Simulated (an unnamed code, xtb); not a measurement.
## Isomers of C2H5NOSi in order of energy

6 gas-phase structures of C2H5NOSi, from a drawn sample of its isomers (lower ones may exist). Each was relaxed with GFN2-xTB; where two conformers were screened, the lower at r2SCAN-D4/def2-SVP is listed:

A. `[SiH3]OC1=NC1`, a singlet
B. `[SiH3]O[C@@H]1C=N1`, a singlet
C. `CO[SiH2]C#N`, a singlet
D. `N#CCO[SiH3]`, a singlet
E. `C#C[Si@H](N)O`, a singlet
F. `C[Si@H](O)C#N`, a singlet

Task: Make a reasoned guess at their ranking by r2SCAN-D4/def2-SVP single-point energy.

Result: Calculated order at r2SCAN-D4/def2-SVP: F (0.0), E (88.2), C (98.0), D (160.8), A (262.0), B (285.3) kJ/mol.

Energies above the lowest of each column, in kJ/mol; the last columns are at B3LYP/def2-SVP geometries and were run for some of them only (a dash: not run or not comparable):

| structure | GFN2-xTB | HF/STO-3G | r2SCAN-D4/def2-SVP | B3LYP/def2-SVP | CCSD(T)/def2-SVP + ΔMP2/def2-TZVPP |
| --- | --- | --- | --- | --- | --- |
| F | 32.3 | 0.0 | 0.0 | 0.0 | 0.0 |
| E | 53.8 | 208.1 | 88.2 | 88.6 | 72.9 |
| C | 25.9 | 52.5 | 98.0 | 83.3 | 103.3 |
| D | 0.0 | 133.8 | 160.8 | – | – |
| A | 42.4 | 281.3 | 262.0 | – | – |
| B | 101.8 | 334.6 | 285.3 | – | – |

CCSD(T)/def2-SVP + ΔMP2/def2-TZVPP puts F lowest of those it was run on; GFN2-xTB picks D. Flexible structures stand in one conformer each, not always the lowest. Frequencies (B3LYP/def2-SVP) were run for C, E, F alone. The ΔMP2 step shifts differences by up to 45.7 kJ/mol, which makes them less sure. ΔMP2 is the change of the MP2 energy from the smaller to the larger basis.

Over these structures GFN2-xTB departs from r2SCAN-D4/def2-SVP by 81.6 kJ/mol on average once a common shift is removed. The r2SCAN-D4/def2-SVP energy: about 1.3 s on a shared host (unnamed code).

Hardware for the timed runs behind this: 2 threads of Intel Xeon at 2.7 GHz. The machines were shared, and the unnamed code was a development build.
